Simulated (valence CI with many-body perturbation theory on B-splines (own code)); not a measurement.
Lr³¹⁺: key properties

Computed by valence CI with perturbative core correlation (CI+MBPT): four valence electrons over a frozen Dirac-Fock core [Xe] 4f14, radial functions for each j: 7 s, 7 p, 8 d, 6 f, 4 g, 1 h, with the one-electron correlation potential Σ1 (screened to all orders), the two-electron term Σ2, the three-electron term Σ3, Breit, model QED; selected single and double excitations, second order for the rest, scaled by the run's own slope (own B-spline code, finite nucleus).

No measured spectrum was set against this ion. As an estimate, large intervals hold to a few tenths of a per cent, small ones and those within an open d or f shell to about a per cent. The list stops below the first excitations out of the core.

Levels are named by their leading jj configuration (3d3/2^4 stands for four electrons in 3d with j = 3/2), which in mixed levels can hold well under half, so a name can repeat and another be missing.

Rates and lifetimes use the calculated energies. Strong lines usually hold to 10 to 20 %, long lifetimes can be off by a factor of two.

Q: What is the ground level?

A: (5d3/2^4) J=0, composition 60 % 5d4 3P + 25 % 5d4 5D + 14 % 5d4 1S.

Q: What is the ionisation energy?

A: 985.71 eV; NIST lists 985 ± 4 eV (theoretical).

Q: How well does LS coupling describe the low levels?

A: Among the lowest 20 levels the leading LS term, summed over configurations, holds 48 % on average. For single configurations the figures are 48 % in LS and 98 % in jj coupling. Terms mix most in the J = 4 level at 195100 cm⁻¹, where the leading one holds 28 %.

Q: Name the longest-lived excited levels whose lifetime is computed, and their main decay.

A: (5d3/2^3 5d5/2) J=3 at 206930 cm⁻¹ lives 61.8 ms, mostly by M1 to (5d3/2^3 5d5/2) J=4. The lifetime of (5d3/2^3 5d5/2) J=4 is too uncertain to give, and may be longer.

Run time: the calculation behind this took 2.5 min of wall time on one thread of Intel Xeon at 2.3 GHz. The host was shared, so the time is rough.
